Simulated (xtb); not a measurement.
xtb input (GFN1-xTB):

```bash
xtb mol.xyz --gfn 1 --sp --chrg 0 --uhf 1
```
mol.xyz:
```
6

C      1.28908202     0.05065326    -0.02399096
C      0.04829639    -0.16914329     0.32237893
O     -1.03402321     0.19774149    -0.43129402
H      2.26967487    -0.13066286     0.37328434
H     -0.18180107    -0.67394422     1.26367613
H     -1.83995856    -0.06638461     0.02306391
```

Output:

```
           -------------------------------------------------
          |                Calculation Setup                |
           -------------------------------------------------

           -------------------------------------------------
          |                 G F N 1 - x T B                 |
           -------------------------------------------------

        Reference                      10.1021/acs.jctc.7b00118
      * Hamiltonian:
        H0-scaling (s, p, d)           1.850000    2.250000    2.000000
        zeta-weighting                 0.000000
      * Dispersion:
        s8                             2.400000
        a1                             0.630000
        a2                             5.000000
        s9                             0.000000
      * Repulsion:
        kExp                           1.500000
        rExp                           1.000000
      * Coulomb:
        alpha                          2.000000
        third order                    atomic
        anisotropic                    false
      * Halogen bond correction:
        rad-scale                      1.300000
        damping                        0.440000

          ...................................................
          :                      SETUP                      :
          :.................................................:
          :  # basis functions                  18          :
          :  # atomic orbitals                  18          :
          :  # shells                           12          :
          :  # electrons                        17          :
          :  # halogen bonds                     0          :
          :  max. iterations                   250          :
          :  Hamiltonian                  GFN1-xTB          :
          :  restarted?                      false          :
          :  GBSA solvation                  false          :
          :  PC potential                    false          :
          :  electronic temp.          300.0000000     K    :
          :  accuracy                    1.0000000          :
          :  -> integral cutoff          0.2500000E+02      :
          :  -> integral neglect         0.1000000E-07      :
          :  -> SCF convergence          0.1000000E-05 Eh   :
          :  -> wf. convergence          0.2000000E-04 e    :
          :  Broyden damping             0.4000000          :
          :  net charge                          0          :
          :  unpaired electrons                  1          :
          ...................................................

 iter      E             dE          RMSdq      gap      omega  full diag
   1    -10.4920823 -0.104921E+02  0.823E+00    4.45       0.0  T
   2    -10.5164608 -0.243786E-01  0.485E+00    3.83       1.0  T
   3    -10.5149917  0.146916E-02  0.152E+00    4.14       1.0  T
   4    -10.5181950 -0.320338E-02  0.149E-01    3.91       1.0  T
   5    -10.5182673 -0.722475E-04  0.366E-02    3.94       1.1  T
   6    -10.5182708 -0.353367E-05  0.582E-03    3.94       7.0  T
   7    -10.5182709 -0.851520E-07  0.304E-03    3.94      13.4  T
   8    -10.5182710 -0.429289E-07  0.351E-04    3.94     116.2  T
   9    -10.5182710 -0.536099E-09  0.329E-05    3.94    1241.5  T
  10    -10.5182710 -0.164491E-11  0.158E-05    3.94    2590.7  T

   *** convergence criteria satisfied after 10 iterations ***

         #    Occupation            Energy/Eh            Energy/eV
      -------------------------------------------------------------
         1        2.0000           -0.7962306             -21.6665
       ...           ...                  ...                  ...
         3        2.0000           -0.6265024             -17.0480
         4        2.0000           -0.6071633             -16.5218
         5        2.0000           -0.5661801             -15.4065
         6        2.0000           -0.5437780             -14.7970
         7        2.0000           -0.5177028             -14.0874
         8        2.0000           -0.4224034             -11.4942
         9        1.0000           -0.3633428              -9.8871 (HOMO)
        10                         -0.2185454              -5.9469 (LUMO)
        11                         -0.1367419              -3.7209
        12                         -0.1017414              -2.7685
        13                         -0.0828083              -2.2533
        14                          0.1348404               3.6692
       ...                                ...                  ...
        18                          0.6988918              19.0178
      -------------------------------------------------------------
                  HL-Gap            0.1447974 Eh            3.9401 eV
             Fermi-level           -0.3419086 Eh           -9.3038 eV

 SCC (total)                   0 d,  0 h,  0 min,  0.005 sec
 SCC setup                      ...        0 min,  0.000 sec (  2.952%)
 Dispersion                     ...        0 min,  0.000 sec (  1.540%)
 classical contributions        ...        0 min,  0.000 sec (  0.861%)
 integral evaluation            ...        0 min,  0.001 sec ( 20.340%)
 iterations                     ...        0 min,  0.002 sec ( 36.220%)
 molecular gradient             ...        0 min,  0.002 sec ( 32.795%)
 printout                       ...        0 min,  0.000 sec (  4.905%)

         :::::::::::::::::::::::::::::::::::::::::::::::::::::
         ::                     SUMMARY                     ::
         :::::::::::::::::::::::::::::::::::::::::::::::::::::
         :: total energy             -10.399871054400 Eh    ::
         :: gradient norm              0.019551417025 Eh/a0 ::
         :: HOMO-LUMO gap              3.940138003235 eV    ::
         ::.................................................::
         :: SCC energy               -10.518270955576 Eh    ::
         :: -> electrostatic           0.039011397563 Eh    ::
         :: repulsion energy           0.119432801919 Eh    ::
         :: dispersion energy         -0.001032900743 Eh    ::
         :: halogen bond corr.         0.000000000000 Eh    ::
         :: add. restraining           0.000000000000 Eh    ::
         :: total charge               0.000000000000 e     ::
         :::::::::::::::::::::::::::::::::::::::::::::::::::::

           -------------------------------------------------
          |                Property Printout                |
           -------------------------------------------------

    * Orbital Energies and Occupations

         #    Occupation            Energy/Eh            Energy/eV
      -------------------------------------------------------------
         1        2.0000           -0.7962306             -21.6665
         2        2.0000           -0.6729706             -18.3125
         3        2.0000           -0.6265024             -17.0480
         4        2.0000           -0.6071633             -16.5218
         5        2.0000           -0.5661801             -15.4065
         6        2.0000           -0.5437780             -14.7970
         7        2.0000           -0.5177028             -14.0874
         8        2.0000           -0.4224034             -11.4942
         9        1.0000           -0.3633428              -9.8871 (HOMO)
        10                         -0.2185454              -5.9469 (LUMO)
        11                         -0.1367419              -3.7209
        12                         -0.1017414              -2.7685
        13                         -0.0828083              -2.2533
        14                          0.1348404               3.6692
        15                          0.2634674               7.1693
        16                          0.3797562              10.3337
Note: The following floating-point exceptions are signalling: IEEE_DENORMAL
normal termination of xtb
        17                          0.4066925              11.0667
        18                          0.6988918              19.0178
      -------------------------------------------------------------
                  HL-Gap            0.1447974 Eh            3.9401 eV
             Fermi-level           -0.3419086 Eh           -9.3038 eV

  Mulliken/CM5 charges         n(s)   n(p)   n(d)
     1C    -0.14422 -0.19627   1.150  2.995  0.000
     2C     0.23377  0.20184   0.991  2.775  0.000
     3O    -0.51511 -0.71872   1.688  4.827  0.000
     4H     0.04706  0.10012   0.953  0.000  0.000
     5H     0.03051  0.09232   0.969  0.000  0.000
     6H     0.34799  0.52072   0.652  0.000  0.000

Wiberg/Mayer (AO) data.
largest (>0.10) Wiberg bond orders for each atom

 ---------------------------------------------------------------------------
     #   Z sym  total        # sym  WBO       # sym  WBO       # sym  WBO
 ---------------------------------------------------------------------------
     1   6 C    3.171 --     2 C    1.975     4 H    0.993     3 O    0.123
     2   6 C    3.914 --     1 C    1.975     3 O    1.024     5 H    0.911
     3   8 O    2.037 --     2 C    1.024     6 H    0.874     1 C    0.123
     4   1 H    1.007 --     1 C    0.993
     5   1 H    0.997 --     2 C    0.911
     6   1 H    0.895 --     3 O    0.874
 ---------------------------------------------------------------------------

Topologies differ in total number of bonds
Writing topology from bond orders to xtbtopo.mol

 dipole moment from electron density (au)
     X       Y       Z
  -0.5814  -0.5765   1.0572  total (Debye):    3.399

           -------------------------------------------------
          | TOTAL ENERGY              -10.399871054400 Eh   |
          | GRADIENT NORM               0.019551417025 Eh/α |
          | HOMO-LUMO GAP               3.940138003235 eV   |
           -------------------------------------------------

------------------------------------------------------------------------
------------------------------------------------------------------------
 total:
 SCF:
```
